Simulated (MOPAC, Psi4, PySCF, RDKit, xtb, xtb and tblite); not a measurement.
Two geometries of SMILES CC(C)(C)CCc1cccs1, relaxed at GFN2-xTB with one dihedral held; other torsions can differ between them too.

Structure A

```
27

C      2.1350     0.9726     1.4343
C      1.7898     0.1349     0.2024
C      2.5637     0.6882    -0.9994
C      2.2062    -1.3210     0.4243
C      0.2886     0.2274    -0.1240
C     -0.6709    -0.2788     0.9757
C     -1.5948     0.7900     1.4484
C     -2.9172     0.9442     1.1740
C     -3.4839     2.0966     1.7675
C     -2.5814     2.8078     2.4850
S     -1.0209     2.0842     2.4529
H      3.2055     0.9371     1.6242
H      1.8476     2.0102     1.2818
H      1.6239     0.6093     2.3219
H      3.6347     0.6433    -0.8153
H      2.2930     1.7251    -1.1859
H      2.3474     0.1114    -1.8962
H      1.7096    -1.7502     1.2906
H      1.9578    -1.9252    -0.4456
H      3.2798    -1.3834     0.5882
H      0.0540     1.2729    -0.3374
H      0.1046    -0.3343    -1.0416
H     -0.1003    -0.6540     1.8258
H     -1.2729    -1.1052     0.5941
H     -3.4765     0.2541     0.5671
H     -4.5166     2.3770     1.6602
H     -2.7268     3.7157     3.0358
```

Structure B

```
27

C     -2.5124     1.1002     1.0607
C     -1.9099     0.1061     0.0666
C     -2.4526     0.4412    -1.3314
C     -2.3500    -1.3155     0.4183
C     -0.3771     0.2449    -0.0260
C      0.5682    -0.1000     1.1630
C      0.0081    -0.5859     2.4564
C     -0.3904     0.1399     3.5365
C     -0.7824    -0.6560     4.6374
C     -0.6520    -1.9827     4.3925
S     -0.0452    -2.2867     2.8123
H     -3.5987     1.0674     1.0062
H     -2.1902     2.1139     0.8315
H     -2.2185     0.8639     2.0777
H     -3.5398     0.4093    -1.3328
H     -2.1422     1.4374    -1.6397
H     -2.0909    -0.2733    -2.0677
H     -2.2061    -1.5248     1.4726
H     -1.7913    -2.0475    -0.1603
H     -3.4083    -1.4407     0.1976
H     -0.1763     1.2807    -0.3075
H     -0.0636    -0.3739    -0.8698
H      1.2739    -0.8566     0.8145
H      1.1482     0.7979     1.3934
H     -0.3963     1.2160     3.5542
H     -1.1390    -0.2525     5.5684
H     -0.8703    -2.8088     5.0394
```

Question: Which is lower in energy at the level PBE0-D3(BJ)/def2-SVP // GFN2-xTB in Psi4 1.11, and by how much?

Answer: A is lower, by 23.55 kJ/mol (dihedral C2–C5–C6–C7: 120° in A, 0° in B).

E(B) − E(A) in kJ/mol at the other levels, on the same two geometries: GFN2-xTB (xtb and tblite) 22.08; MMFF94 // GFN2-xTB (RDKit) 43.42; PBE0/def2-SVP // GFN2-xTB (Psi4) 27.04; PBE/def2-SVP // GFN2-xTB (Psi4) 25.41; PBE-D3(BJ)/def2-SVP // GFN2-xTB (Psi4) 21.96; UFF // GFN2-xTB (RDKit) 48.72; PM7, restricted, heats of formation // GFN2-xTB (MOPAC) 25.90; PM6, restricted, heats of formation // GFN2-xTB (MOPAC) 24.83; GFN1-xTB // GFN2-xTB (xtb) 17.24; restricted B3LYP/6-31G*, spherical d, density fitting // GFN2-xTB (PySCF) 29.56; restricted MP2 (frozen core)/3-21G // GFN2-xTB (PySCF) 26.60; restricted B3LYP/3-21G, density fitting // GFN2-xTB (PySCF) 28.00.
